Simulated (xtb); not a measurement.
xtb input (GFN2-xTB):

```bash
xtb mol.xyz --gfn 2 --sp --chrg 1 --uhf 1
```
mol.xyz:
```
2

I     -0.00000000    -0.00000000    -0.02991592
H      0.00000000     0.00000000     1.58554378
```

Output:

```
-----------------------------------------------------------
     |                   =====================                   |
     |                           x T B                           |
     |                   =====================                   |
     |                         S. Grimme                         |
     |          Mulliken Center for Theoretical Chemistry        |
     |                    University of Bonn                     |
      -----------------------------------------------------------

   xtb is free software: you can redistribute it and/or modify it under
   the terms of the GNU Lesser General Public License as published by
   the Free Software Foundation, either version 3 of the License, or
   (at your option) any later version.

   xtb is distributed in the hope that it will be useful,
   but WITHOUT ANY WARRANTY; without even the implied warranty of
   MERCHANTABILITY or FITNESS FOR A PARTICULAR PURPOSE.  See the
   GNU Lesser General Public License for more details.

   Cite this work as:
   * C. Bannwarth, E. Caldeweyher, S. Ehlert, A. Hansen, P. Pracht,
     J. Seibert, S. Spicher, S. Grimme, WIREs Comput. Mol. Sci., 2020, 11,
     e01493. DOI: 10.1002/wcms.1493

   for GFN2-xTB:
   * C. Bannwarth, S. Ehlert and S. Grimme., J. Chem. Theory Comput., 2019,
     15, 1652-1671. DOI: 10.1021/acs.jctc.8b01176
   for GFN1-xTB:
   * S. Grimme, C. Bannwarth, P. Shushkov, J. Chem. Theory Comput., 2017,
     13, 1989-2009. DOI: 10.1021/acs.jctc.7b00118
   for GFN0-xTB:
   * P. Pracht, E. Caldeweyher, S. Ehlert, S. Grimme, ChemRxiv, 2019, preprint.
     DOI: 10.26434/chemrxiv.8326202.v1
   for GFN-FF:
   * S. Spicher and S. Grimme, Angew. Chem. Int. Ed., 2020, 59, 15665-15673.
     DOI: 10.1002/anie.202004239

   for ALPB and GBSA implicit solvation:
   * S. Ehlert, M. Stahn, S. Spicher, S. Grimme, J. Chem. Theory Comput.,
     2021, 17, 4250-4261. DOI: 10.1021/acs.jctc.1c00471

   for ddCOSMO and CPCM-X implicit solvation:
   * M. Stahn, S. Ehlert, S. Grimme, J. Phys. Chem. A,
     2023, XX, XXXX-XXXX. DOI: 10.1021/acs.jpca.3c04382

   for DFT-D4:
   * E. Caldeweyher, C. Bannwarth and S. Grimme, J. Chem. Phys., 2017,
     147, 034112. DOI: 10.1063/1.4993215
   * E. Caldeweyher, S. Ehlert, A. Hansen, H. Neugebauer, S. Spicher,
     C. Bannwarth and S. Grimme, J. Chem. Phys., 2019, 150, 154122.
     DOI: 10.1063/1.5090222
   * E. Caldeweyher, J.-M. Mewes, S. Ehlert and S. Grimme, Phys. Chem. Chem. Phys.
     2020, 22, 8499-8512. DOI: 10.1039/D0CP00502A

   for sTDA-xTB:
   * S. Grimme and C. Bannwarth, J. Chem. Phys., 2016, 145, 054103.
     DOI: 10.1063/1.4959605

   in the mass-spec context:
   * V. Asgeirsson, C. Bauer and S. Grimme, Chem. Sci., 2017, 8, 4879.
     DOI: 10.1039/c7sc00601b
   * J. Koopman and S. Grimme, ACS Omega 2019, 4, 12, 15120-15133.
     DOI: 10.1021/acsomega.9b02011

   for metadynamics refer to:
   * S. Grimme, J. Chem. Theory Comput., 2019, 155, 2847-2862
     DOI: 10.1021/acs.jctc.9b00143

   for SPH calculations refer to:
   * S. Spicher and S. Grimme, J. Chem. Theory Comput., 2021, 17, 1701-1714
     DOI: 10.1021/acs.jctc.0c01306

   for ONIOM refer to:
   * C. Plett, A. Katbashev, S. Ehlert, S. Grimme, M. Bursch,
     Phys. Chem. Chem. Phys., 2023, 25, 17860-17868. DOI: 10.1039/D3CP02178E

   for DIPRO refer to:
   * J. Kohn, N. Gildemeister, S. Grimme, D. Fazzi, A. Hansen,
     J. Chem. Phys., 2023, just accepted.

   for PTB refer to:
   * S. Grimme, M. Mueller, A. Hansen, J. Chem. Phys., 2023, 158, 124111.
     DOI: 10.1063/5.0137838

   with help from (in alphabetical order)
   P. Atkinson, C. Bannwarth, F. Bohle, G. Brandenburg, E. Caldeweyher
   M. Checinski, S. Dohm, S. Ehlert, S. Ehrlich, I. Gerasimov, C. Hölzer
   A. Katbashev, J. Kohn, J. Koopman, C. Lavigne, S. Lehtola, F. März, M. Müller,
   F. Musil, H. Neugebauer, J. Pisarek, C. Plett, P. Pracht, F. Pultar,
   J. Seibert, P. Shushkov, S. Spicher, M. Stahn, M. Steiner, T. Strunk,
   J. Stückrath, T. Rose, and J. Unsleber

   ID    Z sym.   atoms
    1   53 I      1
    2    1 H      2

           -------------------------------------------------
          |                Calculation Setup                |
           -------------------------------------------------

           -------------------------------------------------
          |                 G F N 2 - x T B                 |
           -------------------------------------------------

        Reference                      10.1021/acs.jctc.8b01176
      * Hamiltonian:
        H0-scaling (s, p, d)           1.850000    2.230000    2.230000
        zeta-weighting                 0.500000
      * Dispersion:
        s8                             2.700000
        a1                             0.520000
        a2                             5.000000
        s9                             5.000000
      * Repulsion:
        kExp                           1.500000    1.000000
        rExp                           1.000000
      * Coulomb:
        alpha                          2.000000
        third order                    shell-resolved
        anisotropic                    true
        a3                             3.000000
        a5                             4.000000
        cn-shift                       1.200000
        cn-exp                         4.000000
        max-rad                        5.000000

          ...................................................
          :                      SETUP                      :
          :.................................................:
          :  # basis functions                  11          :
          :  # atomic orbitals                  10          :
          :  # shells                            4          :
          :  # electrons                         7          :
          :  max. iterations                   250          :
          :  Hamiltonian                  GFN2-xTB          :
          :  restarted?                      false          :
          :  GBSA solvation                  false          :
          :  PC potential                    false          :
          :  electronic temp.          300.0000000     K    :
          :  accuracy                    1.0000000          :
          :  -> integral cutoff          0.2500000E+02      :
          :  -> integral neglect         0.1000000E-07      :
          :  -> SCF convergence          0.1000000E-05 Eh   :
          :  -> wf. convergence          0.1000000E-03 e    :
          :  Broyden damping             0.4000000          :
          :  net charge                          1          :
          :  unpaired electrons                  1          :
          ...................................................

 iter      E             dE          RMSdq      gap      omega  full diag
   1     -3.7243550 -0.372435E+01  0.765E+00    7.00       0.0  T
   2     -3.7327695 -0.841458E-02  0.263E+00    6.67       1.0  T
   3     -3.7333138 -0.544230E-03  0.839E-01    6.58       1.0  T
   4     -3.7333181 -0.437020E-05  0.284E-01    6.67       1.0  T
   5     -3.7333347 -0.165893E-04  0.102E-01    6.65       1.0  T
   6     -3.7333364 -0.168714E-05  0.325E-02    6.65       2.2  T
   7     -3.7333365 -0.559859E-07  0.190E-02    6.65       3.7  T
   8     -3.7333365 -0.283838E-07  0.141E-04    6.65     499.9  T
   9     -3.7333365 -0.313527E-12  0.380E-05    6.65    1859.0  T

   *** convergence criteria satisfied after 9 iterations ***

         #    Occupation            Energy/Eh            Energy/eV
      -------------------------------------------------------------
         1        2.0000           -1.0920219             -29.7154
         2        2.0000           -0.8448100             -22.9884
         3        1.5000           -0.7885499             -21.4575
         4        1.5000           -0.7885499             -21.4575 (HOMO)
         5                         -0.5441052             -14.8059 (LUMO)
         6                         -0.3848431             -10.4721
         7                         -0.3848431             -10.4721
         8                         -0.3812251             -10.3737
         9                         -0.3812251             -10.3737
        10                          0.3109378               8.4610
      -------------------------------------------------------------
                  HL-Gap            0.2444446 Eh            6.6517 eV
             Fermi-level           -0.7274387 Eh          -19.7946 eV

 SCC (total)                   0 d,  0 h,  0 min,  0.001 sec
 SCC setup                      ...        0 min,  0.000 sec (  6.055%)
 Dispersion                     ...        0 min,  0.000 sec (  1.533%)
 classical contributions        ...        0 min,  0.000 sec (  1.052%)
 integral evaluation            ...        0 min,  0.000 sec ( 16.820%)
 iterations                     ...        0 min,  0.001 sec ( 57.358%)
 molecular gradient             ...        0 min,  0.000 sec (  8.814%)
 printout                       ...        0 min,  0.000 sec (  7.475%)

         :::::::::::::::::::::::::::::::::::::::::::::::::::::
         ::                     SUMMARY                     ::
         :::::::::::::::::::::::::::::::::::::::::::::::::::::
         :: total energy              -3.725698306436 Eh    ::
         :: gradient norm              0.002702008022 Eh/a0 ::
         :: HOMO-LUMO gap              6.651677377691 eV    ::
         ::.................................................::
         :: SCC energy                -3.733336496080 Eh    ::
         :: -> isotropic ES            0.164840470979 Eh    ::
         :: -> anisotropic ES         -0.002392613559 Eh    ::
         :: -> anisotropic XC          0.000675758657 Eh    ::
         :: -> dispersion             -0.000112564089 Eh    ::
         :: repulsion energy           0.007638189645 Eh    ::
         :: add. restraining           0.000000000000 Eh    ::
         :: total charge               1.000000000000 e     ::
         :::::::::::::::::::::::::::::::::::::::::::::::::::::

           -------------------------------------------------
          |                Property Printout                |
           -------------------------------------------------

    * Orbital Energies and Occupations

         #    Occupation            Energy/Eh            Energy/eV
      -------------------------------------------------------------
         1        2.0000           -1.0920219             -29.7154
         2        2.0000           -0.8448100             -22.9884
         3        1.5000           -0.7885499             -21.4575
         4        1.5000           -0.7885499             -21.4575 (HOMO)
         5                         -0.5441052             -14.8059 (LUMO)
         6                         -0.3848431             -10.4721
         7                         -0.3848431             -10.4721
         8                         -0.3812251             -10.3737
         9                         -0.3812251             -10.3737
        10                          0.3109378               8.4610
      -------------------------------------------------------------
                  HL-Gap            0.2444446 Eh            6.6517 eV
             Fermi-level           -0.7274387 Eh          -19.7946 eV

     #   Z          covCN         q      C6AA      α(0)
     1  53 I        0.912     0.591   331.562    31.434
     2   1 H        0.912     0.409     0.460     1.061

 Mol. C6AA /au·bohr⁶  :        356.628274
 Mol. C8AA /au·bohr⁸  :      31279.309989
 Mol. α(0) /au        :         32.494084

Wiberg/Mayer (AO) data.
largest (>0.10) Wiberg bond orders for each atom

 ---------------------------------------------------------------------------
     #   Z sym  total        # sym  WBO       # sym  WBO       # sym  WBO
Note: The following floating-point exceptions are signalling: IEEE_DENORMAL
normal termination of xtb
 ---------------------------------------------------------------------------
     1  53 I    0.832 --     2 H    0.832
     2   1 H    0.832 --     1 I    0.832
 ---------------------------------------------------------------------------

Topologies differ in total number of bonds
Writing topology from bond orders to xtbtopo.mol

molecular dipole:
                 x           y           z       tot (Debye)
 q only:        0.000       0.000       1.193
   full:        0.000       0.000       1.099       2.794
molecular quadrupole (traceless):
                xx          xy          yy          xz          yz          zz
 q only:       -1.839       0.000      -1.839       0.000       0.000       3.678
  q+dip:       -2.189       0.000      -2.189       0.000       0.000       4.378
   full:       -2.007      -0.000      -2.007       0.000       0.000       4.013

           -------------------------------------------------
          | TOTAL ENERGY               -3.725698306436 Eh   |
          | GRADIENT NORM               0.002702008022 Eh/α |
          | HOMO-LUMO GAP               6.651677377691 eV   |
           -------------------------------------------------

------------------------------------------------------------------------
------------------------------------------------------------------------
 total:
 SCF:
```
